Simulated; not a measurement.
Reactions of CH3BrMgO (`C[O][Mg][Br]`).

Computed with an electronic-structure code on PBE0-D4/def2-TZVP structures; ΔE is electronic, products minus reactants. CCSD(T)/CBS is the MP2 limit (def2-TZVPP, def2-QZVPP) plus CCSD(T) − MP2 in def2-TZVPP, frozen cores. def2 core potentials past Kr. For Br, Cd, Ga, In, Li, Mg, Sn outer-core shells are correlated without core-valence functions, which leaves a few kJ/mol of doubt a bond. Scalar relativity is left out up to krypton. Each species was taken in one conformer, which may not be the lowest.

```csv
reaction,CCSD(T)/CBS(def2) (kJ/mol)
`C[O][Mg][Br]` + `O[SiH]([SiH3])S` → `CO[SiH]([SiH3])S` + `[OH][Mg][Br]`,-11
`C[O][Mg][Br]` + `[SnH4]` → `[MgH][Br]` + `C[O][SnH3]`,102
`C[O][Mg][Br]` + `[Li][Br]` → `[Br][Mg][Br]` + `[Li][O]C`,35
`C[O][Mg][Br]` + `NB1CC1Br` → `C[O][Mg][NH2]` + `BrB1CC1Br`,?
`C[O][Mg][Br]` + `N[SiH]([SiH3])S` → `[NH2][Mg][Br]` + `CO[SiH]([SiH3])S`,10
`C[O][Mg][Br]` + `[SiH3][O][GaH][Br]` → `C[O][MgH]` + `[SiH3][O][Ga]([Br])[Br]`,93
`C[O][Mg][Br]` + `[OH][In]([Cl])[O][SiH3]` → `C[O][Mg][O][SiH3]` + `[OH][In]([Cl])[Br]`,?
`C[O][Mg][Br]` + `C[O][Ga]([OH])[SH]` → `C[O][Ga]([SH])[O]C` + `[OH][Mg][Br]`,?
`C[O][Mg][Br]` + `[F][Cd][F]` → `C[O][Mg][F]` + `[F][Cd][Br]`,-84
```

Fill in the missing values. (An estimate is asked.)

The calculation gave: `C[O][Mg][Br]` + `NB1CC1Br` → `C[O][Mg][NH2]` + `BrB1CC1Br`: +204.9 kJ/mol; `C[O][Mg][Br]` + `[OH][In]([Cl])[O][SiH3]` → `C[O][Mg][O][SiH3]` + `[OH][In]([Cl])[Br]`: -39.0 kJ/mol; `C[O][Mg][Br]` + `C[O][Ga]([OH])[SH]` → `C[O][Ga]([SH])[O]C` + `[OH][Mg][Br]`: +3.3 kJ/mol.

Largest T1 diagnostic: 0.018, for `[F][Cd][F]`.

Wall times of runs on species here (2 to 13 atoms): PBE0-D4/def2-TZVPP single point (26 runs), 0.4 to 14 s each on 2 to 4 threads, plus one NVIDIA H100 GPU for one of the runs; PBE0-D4/def2-TZVP vibrational analysis (24 runs), 4 s to 10 min each on 2 to 4 threads, plus one NVIDIA H100 GPU for one of the runs. They ran on various AMD EPYC, Arm Neoverse and Intel Xeon processors (where recorded). Some hosts and some GPUs were shared with other jobs. The program was a development build.
